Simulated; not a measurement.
Reactions of `[F][Hf]([F])([F])[SH]`.

Calculated with an electronic-structure code (gas phase, PBE0-D4/def2-TZVP geometries, no zero-point term in ΔE). CCSD(T)/CBS adds triple-zeta CCSD(T) − MP2 to the extrapolated MP2 energy (def2 sets, frozen cores). This one scheme is used for every species. Functionals use def2-TZVPP. B3LYP here is the variant with VWN-RPA as its local correlation; programs differ in this. def2 core potentials past Kr. For Hf, Se, Sn outer-core shells are correlated without core-valence functions, which leaves a few kJ/mol of doubt a bond. Scalar relativity is left out up to krypton. Each species was taken in one conformer, which may not be the lowest.

```csv
reaction,CCSD(T)/CBS(def2) (eV)
`[F][Hf]([F])([F])[SH]` + H₂O → `[OH][Hf]([F])([F])[F]` + H₂S,?
`[F][Hf]([F])([F])[SH]` + `SC1O[SiH2][SiH2]1` → `[F][Hf]([F])([SH])[SH]` + `FC1O[SiH2][SiH2]1`,1.11
`[F][Hf]([F])([F])[SH]` + H₂Se → `[F][Hf]([F])([F])[SeH]` + H₂S,-0.09
`[F][Hf]([F])([F])[SH]` + `[OH][SnH2][Cl]` → `[F][Hf]([F])([F])[Cl]` + `[OH][SnH2][SH]`,-0.41
```

Fill in the missing values. (Best estimate.)

The program gave: `[F][Hf]([F])([F])[SH]` + H₂O → `[OH][Hf]([F])([F])[F]` + H₂S: -0.45 eV.

Largest T1 diagnostic: 0.016, for `[F][Hf]([F])([F])[SH]`.

Wall-clock times of runs on species here (3 to 11 atoms): PBE0-D4/def2-TZVPP single point (12 runs), 0.2 to 4.4 s each; CCSD(T)/def2-TZVPP single point (12 runs), 0.3 s to 3.6 min each. They ran on 2 to 4 threads of various AMD EPYC, Arm Neoverse and Intel Xeon processors (where recorded). Some hosts were shared, so the times are rough. The program was a development build.
